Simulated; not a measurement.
Consider the substitution at a C–N bond: `NC[SiH](N)F` + HCl → `N[SiH](F)CCl` + NH₃.

Computed with an electronic-structure code on PBE0-D4/def2-TZVP structures; ΔE is electronic, products minus reactants. CBS: MP2 limit from def2 TZ/QZ plus the TZ coupled-cluster correction, frozen cores. This one scheme is used for every species. DFT in def2-TZVPP. B3LYP here is the variant with VWN-RPA as its local correlation; programs differ in this. One conformer a species, not always the lowest.

Question: Is it downhill or uphill in electronic energy at CCSD(T)/CBS, and by how much? (Estimate.)

Answer: Computed: Downhill: ΔE = -16.0 kJ/mol.

Question: What do these levels give: PBE-D4, r2SCAN-D4, B3LYP-D4, SCS-MP2/def2-TZVPP, CCSD/def2-TZVPP, HF/def2-QZVPP? (Best estimate.)

Answer: the program gave: PBE-D4 -14.3, r2SCAN-D4 -15.7, B3LYP-D4 -14.5, SCS-MP2/def2-TZVPP -14.0, CCSD/def2-TZVPP -10.6, HF/def2-QZVPP -14.8 kJ/mol.

Largest T1 diagnostic among the species: 0.010.

Wall-clock times of runs on species here: CCSD(T)/def2-TZVPP single point (4 runs), 0.25 s to 2.6 min each. They ran on 2 to 4 threads of various AMD EPYC, Arm Neoverse and Intel Xeon processors (where recorded). Some shared hosts; development build.
